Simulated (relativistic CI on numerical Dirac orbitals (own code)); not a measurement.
Crystal-field levels of Pa⁴⁺, 5f

Calculated by Dirac-Coulomb-Breit CI, separate exchange-only KLI orbitals for each configuration, model QED, one configuration in a parametric crystal field, unscaled Slater integrals (own radial code).

Field parameters in Wybourne normalisation; cubic f-shell fields have B⁴₄ = √(5/14) B⁴₀ and B⁶₄ = −√(7/2) B⁶₀. The field is a parameter set, without covalency.

S and J are read from ⟨S²⟩ = S(S + 1) and ⟨J²⟩ = J(J + 1) of each level; they are not fictitious spins.

D4h, B20 = 490, B40 = 8620, B44 = -1370, B60 = 1520, B64 = 240 cm⁻¹, the lowest 7 levels:

```tsv
E (cm⁻¹)	Degeneracy	Irrep	S	J
0.0	2	Γ7	0.50	2.52
1499	2	Γ7	0.50	2.54
2118	2	Γ6	0.50	2.53
5569	2	Γ7	0.50	3.47
6609	2	Γ7	0.50	3.48
7439	2	Γ6	0.50	3.49
8261	2	Γ6	0.50	3.48
```

Principal g values of the ground doublet: 0.45, 0.45, 2.15.

Oh, B40 = -1570, B60 = 1490 cm⁻¹, the lowest 5 levels:

```json
{"E (cm⁻¹)": "0.0", "Degeneracy": "4", "Irrep": "Γ8", "S": "0.50", "J": "2.50"}
{"E (cm⁻¹)": "309", "Degeneracy": "2", "Irrep": "Γ7", "S": "0.50", "J": "2.53"}
{"E (cm⁻¹)": "5362", "Degeneracy": "4", "Irrep": "Γ8", "S": "0.50", "J": "3.50"}
{"E (cm⁻¹)": "5727", "Degeneracy": "2", "Irrep": "Γ6", "S": "0.50", "J": "3.50"}
{"E (cm⁻¹)": "6395", "Degeneracy": "2", "Irrep": "Γ7", "S": "0.50", "J": "3.48"}
```

C2v, B20 = -1050, B22 = 1300, B40 = 2750, B42 = 2000, B44 = 1070, B60 = -180, B62 = -320, B64 = -1850, B66 = 750 cm⁻¹, the lowest 7 levels:

```tsv
E (cm⁻¹)	Degeneracy	S	J
0.0	2	0.50	2.51
1203	2	0.50	2.51
1339	2	0.50	2.53
5687	2	0.50	3.47
6019	2	0.50	3.49
6905	2	0.50	3.50
7297	2	0.50	3.50
```

Principal g values of the ground doublet: 1.39, 1.78, 2.62.

The next free-ion level lies 5501 cm⁻¹ above the lowest; the field splits the ground level into components whose J stays near 5/2 as long as their spread is small against that gap.

Levels of this model without a field, named by their leading LS term: 2F°_5/2 0, 2F°_7/2 5501 cm⁻¹.
